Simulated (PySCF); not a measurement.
Electron correlation in Tl⁺ (thallium, charge +1)

[Xe] 4f14 5d10 6s2, closed-shell 1S. Calculation: PySCF 2.14, in def2-QZVPPD with the def2 core potential (60 electrons) (8s6p5d4f1g, 88 functions); a scalar-relativistic core potential. Frozen: 5s2 5p6 5d10; 2 electrons correlated.

With two correlated electrons CCSD is exact within the correlated space (frozen core and kept virtual orbitals).

```
level  correlation energy (mhartree)
 CCSD                         -27.96
```

Diagnostics: T1 = 0.0042, D1 = 0.0059, largest double amplitude 0.072.

Cost of the coupled-cluster step: about 1.3 core-seconds, for 2 correlated electrons.
